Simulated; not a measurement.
Gas-phase electronic energies from the program, PBE0-D4/def2-TZVP geometries. CCSD(T)/CBS is the MP2 limit (def2-TZVPP, def2-QZVPP) plus CCSD(T) − MP2 in def2-TZVPP, frozen cores. This one scheme is used for every species. Functionals use def2-TZVPP. Each species was taken in one conformer, which may not be the lowest.

Consider the hydrogenolysis of the Si–C bond: `BC[SiH2]CC` + H₂ → `BC[SiH3]` + `CC`.

`BC[SiH2]CC`:

Cartesian coordinates in Å:
```
B 1.048 -1.937 0.062
C 1.510 -0.615 -0.550
Si -0.050 0.244 -1.222
C -1.332 0.528 0.117
C -0.794 1.274 1.335
H 0.950 -2.923 -0.612
H 0.699 -1.995 1.208
H 1.931 0.106 0.158
H 2.154 -0.708 -1.429
H 0.385 1.551 -1.790
H -0.632 -0.569 -2.325
H -2.165 1.081 -0.333
H -1.742 -0.442 0.417
H -0.004 0.706 1.832
H -1.579 1.453 2.074
H -0.378 2.246 1.058
```

H₂:

Z-matrix (Å, degrees):
```
H
H 1 0.746
```

`BC[SiH3]`:

Cartesian coordinates in Å:
```
B -1.211 -0.885 -0.296
C -0.652 0.514 -0.021
Si 1.219 0.305 0.216
H -1.246 -1.321 -1.411
H -1.553 -1.594 0.608
H -0.994 0.975 0.911
H -0.739 1.220 -0.853
H 1.851 -0.227 -1.018
H 1.812 1.633 0.523
H 1.513 -0.619 1.341
```

`CC`:

```xyz
8

C     0.649    0.374    0.122
C    -0.649   -0.374   -0.122
H     0.531    1.137    0.895
H     1.444   -0.301    0.447
H     0.996    0.877   -0.784
H    -0.531   -1.137   -0.895
H    -1.444    0.301   -0.447
H    -0.996   -0.877    0.784
```

```tsv
level	ΔE (kJ/mol)
B2PLYP	-36.4
MP2/def2-QZVPP	-19.9
```

**Question.** What does CCSD(T)/CBS give? (Best estimate.)

**Answer.** The program gave: -25.2 kJ/mol. The listed levels differ from it by -11.2, 5.3 kJ/mol.

Largest T1 diagnostic among the species: 0.011.

The D4 term adds +15.6 kJ/mol with B3LYP and +9.0 kJ/mol with PBE0; it sums over pairs of atoms, weighted by their polarisabilities, and B3LYP, whose exchange is more repulsive, gets the larger term. In def2-TZVPP, CCSD(T) changes the Hartree–Fock value by +30.8 kJ/mol (the triples alone add +5.6 kJ/mol) and MP2 changes it by +37.2 kJ/mol.

B3LYP here is the variant with VWN-RPA as its local correlation; programs differ in this.

CCSD(T)/CBS has its own doubt, a few kJ/mol and more with outer-core shells, so smaller differences from it don't rank the levels.

Wall times of runs on species here (2 to 16 atoms): PBE0-D4/def2-TZVPP single point (4 runs), 0.05 to 4.9 s each on 2 to 4 threads; PBE0-D4/def2-TZVP relaxation (4 runs), 0.15 to 67 s each on 2 to 4 threads; PBE0-D4/def2-TZVP vibrational analysis (3 runs), 0.15 to 96 s each on 2 threads; CCSD(T)/def2-TZVPP single point (4 runs), 0.1 s to 21 min each on 2 to 4 threads; MP2/def2-QZVPP single point (2 runs), 18 to 49 s each on 2 to 4 threads; CCSD(T)/def2-QZVPP single point (2 runs), 0.15 s to 4.8 min each on 2 threads. The processor was Arm Neoverse V1 (where recorded). Some hosts were shared, so the times are rough. The program was a development build.
